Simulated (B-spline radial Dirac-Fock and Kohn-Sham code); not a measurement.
The L3-M45M45 Auger spectrum of Cm³⁺

System: curium as Cm³⁺ in the configuration [Rn] 5f6 6d1 (not the ground configuration).

These are calculated numbers from a radial atomic solver; the model is relaxed Dirac-Fock hole states (ΔSCF) with Breit and QED corrections and a finite nucleus. The two-hole levels come from diagonalising the Coulomb interaction among the jj configurations; intensities are independent-particle Coulomb rates. Kinetic energies are from the vacuum level. Correlation energy is missing from these numbers. Open outer shells are spectators and are not coupled to the holes.

| kinetic energy (eV) | J | leading jj holes (weight) | leading LS term (weight) | intensity (%) |
| --- | --- | --- | --- | --- |
| 10337.1 | 0 | M4M4 (1.00) | ³P0 (0.55) | 0.5 |
| 10369.1 | 2 | M4M4 (1.00) | ³F2 (0.64) | 2.7 |
| 10572.6 | 4 | M4M5 (1.00) | ¹G4 (0.83) | 47.2 |
| 10573.7 | 1 | M4M5 (1.00) | ³P1 (1.00) | 0.5 |
| 10579.8 | 2 | M4M5 (1.00) | ³P2 (0.51) | 6.1 |
| 10592.9 | 3 | M4M5 (1.00) | ³F3 (1.00) | 8.0 |
| 10766.7 | 0 | M5M5 (1.00) | ¹S0 (0.55) | 1.5 |
| 10794.1 | 2 | M5M5 (1.00) | ¹D2 (0.49) | 7.8 |
| 10805.5 | 4 | M5M5 (1.00) | ³F4 (0.83) | 25.7 |

The strongest line, by its leading LS label ¹G4, lies at 10572.6 eV. The mean weight of the leading component is 1.00 in jj and 0.71 in LS coupling, so jj labels describe these levels better.
